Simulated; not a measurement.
`BNC` + `N=C(F)S` → `B/N=C(/F)S` + CH₃NH₂  (ligand exchange at a B–N bond)

Program: an electronic-structure code. Geometries: PBE0-D4/def2-TZVP. ΔE: electronic, gas phase. CBS: MP2 limit from def2 TZ/QZ plus the TZ coupled-cluster correction, frozen cores. DFT in def2-TZVPP. B3LYP here is the variant with VWN-RPA as its local correlation; programs differ in this. Each species was taken in one conformer, which may not be the lowest.

(1) Is it downhill or uphill in electronic energy at CCSD(T)/CBS, and by how much? (An estimate is asked.)

(2) What do these levels give: BLYP-D4, B3LYP-D4, r2SCANh-D4, r2SCAN, PBE0, r2SCANh, r2SCAN0, HF/def2-SVP, CCSD/def2-SVP, CCSD(T)/def2-SVP, SCS-MP2/def2-TZVPP, MP2/CBS(def2)? (An estimate is asked.)

Largest T1 diagnostic among the species: 0.015.

Results:

(1) The calculation gave: Uphill: ΔE = +11.1 kcal/mol.

(2) The program gave: BLYP-D4 8.5, B3LYP-D4 8.9, r2SCANh-D4 9.6, r2SCAN 9.6, PBE0 9.5, r2SCANh 9.7, r2SCAN0 9.9, HF/def2-SVP 9.6, CCSD/def2-SVP 11.3, CCSD(T)/def2-SVP 11.4, SCS-MP2/def2-TZVPP 11.0, MP2/CBS(def2) 10.4 kcal/mol.

From BLYP to BHLYP (50 % exact exchange), in def2-TZVPP and without D4, ΔE moves by +1.3 kcal/mol. Leaving LDA and LC-ωPBE aside and taking each functional with its dispersion term where it has one, the values, not all of them listed here, spread over 2.1 kcal/mol, from BLYP-D4 to ωB97M-V.

Wall-clock times of runs on species here (6 to 9 atoms): CCSD(T)/def2-SVP single point (4 runs), 0.6 to 3.6 s each; LC-wPBE/def2-TZVPP single point (3 runs), 0.85 to 2.5 s each; wB97M-V/def2-TZVPP single point (4 runs), 3 to 11 s each; PBE0-D4/def2-TZVP vibrational analysis (4 runs), 25 s to 1.8 min each. They ran on 2 to 4 threads of Arm Neoverse V2 (where recorded). Some hosts were shared, so the times are rough. The program was a development build.
